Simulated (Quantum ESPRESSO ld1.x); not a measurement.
Fr36+, configuration [Kr] 4d10 4f5 (the NIST ground configuration). Method: non-relativistic Kohn-Sham, LDA (Slater exchange, VWN5 correlation), spin-unpolarised, spherical densities, point nucleus; relativity is left out, which matters for an element this heavy; computed with ld1.x of Quantum ESPRESSO 7.5.

Unscreened Slater integrals over Kohn-Sham orbitals (cm^-1).

F0(4f,4f): 589630
F2(4f,4f): 313980
F4(4f,4f): 205310
F6(4f,4f): 150350
F0(4f,4d): 560100
F2(4f,4d): 279410
F4(4f,4d): 181280
G1(4f,4d): 286860
G3(4f,4d): 197650
G5(4f,4d): 145140
F0(4f,4p): 551610
F2(4f,4p): 275670
G2(4f,4p): 211710
G4(4f,4p): 156600
F0(4f,4s): 549500
G3(4f,4s): 176130
F0(4f,3d): 734040
F2(4f,3d): 243260
F4(4f,3d): 130490
G1(4f,3d): 216730
G3(4f,3d): 129030
G5(4f,3d): 89704
F0(4d,4d): 543550
F2(4d,4d): 278440
F4(4d,4d): 189290
F0(4d,4p): 535800
F2(4d,4p): 275670
G1(4d,4p): 337470
G3(4d,4p): 217370
F0(4d,4s): 533620
G2(4d,4s): 258140
F0(4d,3d): 699430
F2(4d,3d): 200170
F4(4d,3d): 99274
G0(4d,3d): 61700
G2(4d,3d): 78888
G4(4d,3d): 62379
F0(4p,4p): 530000
F2(4p,4p): 277990
F0(4p,4s): 527960
G1(4p,4s): 357110
F0(4p,3d): 677370
F2(4p,3d): 183880
G1(4p,3d): 58558
G3(4p,3d): 58740
F0(4s,4s): 526240
F0(4s,3d): 669670
G2(4s,3d): 55611
F0(3d,3d): 1326700
F2(3d,3d): 682180
F4(3d,3d): 440330

Derived for the open shells (J is the average intra-shell exchange parameter used in DFT+U). 4f: F4/F2 = 0.654, F6/F2 = 0.479, J = (286 F2 + 195 F4 + 250 F6)/6435 = 26020 cm^-1.

Run time: the calculation behind this needed 1.4 s of wall time on one thread (processor not recorded).
